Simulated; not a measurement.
# Worked example: the barrier

An elementary step of CH8OSSi, closed shell (CH₆OSi ([CH3][O][SiH3]) + H₂S → SiH₄S ([SiH3][SH]) + CH₄O ([CH3][OH]); bonds formed: Si1–S8, O2–H7; bonds broken: Si1–O2, H7–S8). “Start” is the structure reached by relaxing down from the saddle towards the reactants; PBE0-D4/def2-TZVP structures. The saddle:

Si1  (-0.107, 0.917, 0.903)
O2  (0.016, -0.181, -0.544)
C3  (-0.981, -1.106, -0.990)
H4  (-1.581, 1.075, 0.609)
H5  (0.379, 2.311, 0.802)
H6  (-0.123, 0.262, 2.233)
H7  (1.022, -0.482, -0.372)
S8  (2.318, 0.134, 0.777)
H9  (-1.953, -0.644, -0.829)
H10  (-0.825, -1.293, -2.051)
H11  (-0.911, -2.035, -0.422)
H12  (2.745, 1.043, -0.115)
(Å)

Basis: def2-TZVPP and def2-QZVPP; cores frozen in the correlated methods.

Energies in eV:

| quantity | saddle | start |
| --- | --- | --- |
| Hartree–Fock, triple zeta (X = 3) | -21874.68257 | -21876.62030 |
| Hartree–Fock, quadruple zeta (X = 4) | -21875.39993 | -21877.35067 |
| MP2 correlation, X = 3 | -20.80085 | -20.13620 |
| MP2 correlation, X = 4 | -22.37624 | -21.67268 |
| CCSD(T) correlation, X = 3 | -23.11929 | -22.53363 |

Question: Work out the barrier at the basis limit: extrapolate Hartree–Fock as E(X) = E∞ + A exp(−7.88 √X) and the MP2 correlation as E(X) = E∞ + B X^−2.97 (the exponents that Neese and Valeev fitted for def2-TZVPP and QZVPP), then add CCSD(T) − MP2 in triple zeta.

Answer: Each step is linear, so take the differences first (saddle − start): Hartree–Fock 1.93773 (X = 3) and 1.95074 (X = 4); MP2 correlation -0.66465 and -0.70356; CCSD(T) correlation -0.58566.
Two points give E∞ = E(4) + w [E(4) − E(3)], with w = 1/(exp(7.88 (2 − √3)) − 1) = 0.1377 for Hartree–Fock and w = 1/((4/3)^2.97 − 1) = 0.7407 for the correlation.
Hartree–Fock: 1.95074 + 0.1377 × 0.01301 = 1.9525 eV.
MP2 correlation: -0.70356 + 0.7407 × (-0.03891) = -0.7324 eV.
CCSD(T) − MP2: -0.58566 − (-0.66465) = 0.0790 eV.
Sum: 1.9525 + (-0.7324) + 0.0790 = 1.2991 eV, or 29.96 kcal/mol. Plain CCSD(T) in triple zeta gives 1.3521 eV, so the larger basis shifts the result by -0.0530 eV.

T1 diagnostic: at most 0.012.

Labels in which every atom is bracketed show which atoms are joined, not bond orders.

For scale, one of the runs: CCSD(T)/def2-TZVPP, 258 basis functions, launched by `dft run in.yaml --threads 4 --pin off --events-out ev --progress --plain --max-ram 9574MiB`. Time: 2.7 min of wall clock on 4 CPU threads of an Intel Xeon; the host was shared. Peak host memory: 5.7 GiB.
